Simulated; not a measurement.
Computed with an electronic-structure code on PBE0-D4/def2-TZVP structures; ΔE is electronic, products minus reactants. CBS: MP2 limit from def2 TZ/QZ plus the TZ coupled-cluster correction, frozen cores. DFT in def2-TZVPP. For Ge outer-core shells are correlated without core-valence functions, which leaves a few kJ/mol of doubt a bond. Scalar relativity is left out up to krypton. Each species was taken in one conformer, which may not be the lowest.

Reaction (redistribution): `CB[S][GeH3]` + `BC([SiH3])Cl` → `CBC([SiH3])Cl` + `B[S][GeH3]`

`CB[S][GeH3]`:

```xyz
11

C     0.985    1.463    1.408
B     0.140    0.488    0.535
S     0.903   -0.412   -0.807
Ge   -0.848   -1.565   -1.579
H     0.540    2.464    1.376
H     2.036    1.540    1.127
H     0.926    1.155    2.459
H    -1.029    0.330    0.751
H    -1.925   -0.586   -2.063
H    -1.397   -2.461   -0.461
H    -0.330   -2.417   -2.747
```

`BC([SiH3])Cl`:

Cartesian coordinates in Å:
```
B -1.465 0.047 0.458
C -0.308 0.651 -0.338
Si 1.154 -0.570 -0.139
Cl 0.302 2.248 0.193
H -1.758 0.446 1.543
H -2.019 -0.906 -0.010
H -0.480 0.693 -1.418
H 2.317 0.015 -0.847
H 0.794 -1.879 -0.741
H 1.463 -0.744 1.300
```

`CBC([SiH3])Cl`:

Cartesian coordinates in Å:
```
C 0.042 -1.496 -1.159
B -0.878 -0.548 -0.333
C -0.495 0.931 -0.105
Si 0.829 0.987 1.263
Cl -1.815 2.012 0.449
H -0.537 -1.858 -2.019
H 0.286 -2.398 -0.588
H 0.967 -1.053 -1.534
H -1.873 -0.977 0.178
H -0.033 1.394 -0.982
H 1.187 2.404 1.510
H 2.032 0.231 0.821
H 0.287 0.373 2.499
```

`B[S][GeH3]`:

Z-matrix (Å, degrees):
```
Ge
S 1 2.241
H 1 1.534 2 106.5
H 1 1.533 2 108.8 3 -119.6
H 1 1.533 2 108.8 3 119.5
B 2 1.769 1 100.9 3 179.8
H 6 1.193 2 116.5 1 180.0
H 6 1.195 2 121.9 1 -0.0
```

```
        species  r2SCAN-D4 energy (Eh)
  `CB[S][GeH3]`            -2542.36207
 `BC([SiH3])Cl`             -816.17303
`CBC([SiH3])Cl`             -855.49824
   `B[S][GeH3]`            -2503.03831
```

Question: Work out ΔE.

Answer: ΔE = (-855.49824) + (-2503.03831) − (-2542.36207) − (-816.17303) = -0.00145 Eh = -0.04 eV. CCSD(T)/CBS gives -0.04 eV.

Largest T1 diagnostic among the species: 0.014.

Wall-clock times of runs on species here (8 to 13 atoms): PBE0-D4/def2-TZVPP single point (4 runs), 2.2 to 7.5 s each on 2 to 4 threads; r2SCAN-D4/def2-TZVPP single point (4 runs), 2.9 to 9 s each on 2 to 4 threads; PBE0-D4/def2-TZVP relaxation (4 runs), 15 to 97 s each on 2 to 4 threads; CCSD(T)/def2-TZVPP single point (4 runs), 71 s to 3.7 min each on 2 to 4 threads; PBE0-D4/def2-TZVP vibrational analysis (2 runs), 1.7 to 4.4 min each on 2 threads. They ran on various Arm Neoverse and Intel Xeon processors. The hosts were shared with other jobs. The program was a development build.
